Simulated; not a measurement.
Two isomers of CH9BSi2: A = `B[SiH](C)[SiH3]`, B = `CB([SiH3])[SiH3]`.

Calculated with an electronic-structure code (gas phase, PBE0-D4/def2-TZVP geometries, no zero-point term in ΔE). CCSD(T)/CBS is the MP2 limit (def2-TZVPP, def2-QZVPP) plus CCSD(T) − MP2 in def2-TZVPP, frozen cores. DFT in def2-TZVPP. B3LYP here is the variant with VWN-RPA as its local correlation; programs differ in this.

A:

```xyz
13

B    -1.174    0.535   -1.589
Si    0.122    0.663   -0.090
C     1.864    0.030   -0.412
Si   -0.938   -0.729    1.494
H    -2.170    1.198   -1.596
H    -1.051   -0.286   -2.452
H     0.167    2.018    0.537
H     2.450    0.001    0.509
H     2.383    0.675   -1.124
H     1.832   -0.979   -0.830
H    -2.285   -0.213    1.857
H    -1.093   -2.113    0.966
H    -0.109   -0.800    2.730
```

B:

Z-matrix (Å, degrees):
```
C
B 1 1.554
H 1 1.093 2 115.9
H 1 1.092 2 115.8 3 131.4
H 1 1.106 2 102.4 3 -114.2
Si 2 2.018 1 120.5 3 22.7
Si 2 2.018 1 122.0 3 -160.2
H 6 1.495 2 105.8 1 -94.2
H 6 1.489 2 113.7 1 148.2
H 6 1.491 2 113.5 1 23.5
H 7 1.494 2 107.2 1 -101.0
H 7 1.491 2 111.5 1 142.2
H 7 1.491 2 114.6 1 18.7
```

Question: Which is lower in electronic energy at CCSD(T)/CBS, and by how much? (An estimate is asked.)

Answer: Computed: A, by 7.6 kJ/mol.

Question: Give E(B) − E(A) in kJ/mol with B3LYP, CCSD/def2-TZVPP, PBE-D4, HF/def2-TZVPP, r2SCAN-D4, B3LYP-D4, LDA (SPW92). (Estimate.)

Answer: The calculation gave: B3LYP 5.2, CCSD/def2-TZVPP 6.5, PBE-D4 6.0, HF/def2-TZVPP 6.3, r2SCAN-D4 7.0, B3LYP-D4 5.4, LDA (SPW92) -1.7. The order is the other way round with LDA (SPW92).

Question: Does the order hold for the free energy at 298.15 K (harmonic terms from PBE0-D4)? (Estimate.)

Answer: Computed: Too close to call: G(B) − G(A) = +1.5 kJ/mol. Modes under 60 cm⁻¹, often nearly free rotors, make the harmonic entropy too high.

Largest T1 diagnostic: 0.013.

At CCSD(T), def2-SVP lies −13.6 kJ/mol from the extrapolated value and def2-TZVPP −0.6 kJ/mol. Leaving LDA and LC-ωPBE aside and taking each functional with its dispersion term where it has one, the values, not all of them listed here, spread over 6.0 kJ/mol, from B97M-V to PBE-QIDH. LDA lies −7.6 kJ/mol from PBE without D4.

Wall-clock times of runs on species here (13 atoms): PBE0-D4/def2-TZVPP single point (2 runs), 1.9 to 3.3 s each on 2 to 4 threads, plus one NVIDIA H100 GPU for one of the runs; r2SCAN-D4/def2-TZVPP single point (2 runs), 2.6 to 5.5 s each on 2 to 4 threads, plus one NVIDIA H100 GPU for one of the runs; MP2/def2-QZVPP single point (2 runs), 17 to 25 s each on 4 threads; PBE0-D4/def2-TZVP vibrational analysis (2 runs), 90 s to 2.6 min each on 2 to 4 threads, plus one NVIDIA H100 GPU for one of the runs. They ran on AMD EPYC 7R13 or Arm Neoverse V1 (where recorded). Some hosts and some GPUs were shared, so the times are rough. The program was a development build.
